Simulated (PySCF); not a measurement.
A species of formula C8H8OS has this rotational fingerprint, computed with PBE0/pcSseg-1 in PySCF (dipole) on a GFN2-xTB geometry, gas phase:

* Rotational constants: A = 3667, B = 568.3, C = 493.6 MHz
* Dipole components: |μa| = 1.66 D, |μb| = 1.44 D, |μc| = 0.06 D
* Inertial defect: -3.25 u·Å²
* κ: -0.95

**Question.** Which candidate fits, each taken in the one conformer that was computed?
A. `[CH2:1]=[CH:2][S@@:3](=[O:4])[c:5]1[cH:6][cH:7][cH:8][cH:9][cH:10]1` with C1–C2–S3–O4 3°, C2–S3–C5–C6 -101°
B. `[CH2:1]=[CH:2][O:3][C:4](=[CH2:5])[c:6]1[cH:7][cH:8][cH:9][s:10]1` with C1–C2–O3–C4 164°, C2–O3–C4–C5 -25°, O3–C4–C6–C7 -4°
C. `[CH3:1][S@:2](=[O:3])[CH:4]1[c:5]2[cH:6][cH:7][cH:8][cH:9][c:10]21` with C1–S2–C4–C5 66°
D. `[CH3:1][C:2](=[O:3])[c:4]1[cH:5][cH:6][c:7]([SH:8])[cH:9][cH:10]1` with C1–C2–C4–C5 2°, C6–C7–S8–H 180°

**Answer.** D. It is CC(=O)c1ccc(S)cc1, a near-prolate asymmetric top. The candidates at the same level (rigid rotor, commonest isotopes):

```csv
SMILES,A (MHz),B (MHz),C (MHz),μa (D),μb (D),μc (D),Δ (u·Å²),point group,rotor
C[S@](=O)C1c2ccccc21,2569,817.4,731.2,0.52,2.05,2.32,-123.91,C1,near-prolate asymmetric top
C=C[S@@](=O)c1ccccc1,2364,780.5,742.8,2.08,2.61,1.17,-180.89,C1,near-prolate asymmetric top
C=COC(=C)c1cccs1,2931,665.4,545.7,0.15,0.01,0.50,-5.83,C1,asymmetric top
CC(=O)c1ccc(S)cc1,3667,568.3,493.6,1.66,1.44,0.06,-3.25,near Cs,near-prolate asymmetric top
```

`C=COC(=C)c1cccs1` has A 20 % too low; `C=C[S@@](=O)c1ccccc1` has C 50 % too high; `C[S@](=O)C1c2ccccc21` has C 48 % too high. No structure here is proved a minimum.

Timing: 4 timed runs behind this (PBE0/pcSseg-1 NMR shielding; inputs of 18 atoms) took 39 to 50 s of wall time each, on one thread of Arm Neoverse V1 (where recorded). Some hosts were shared with other jobs, which can slow a run.
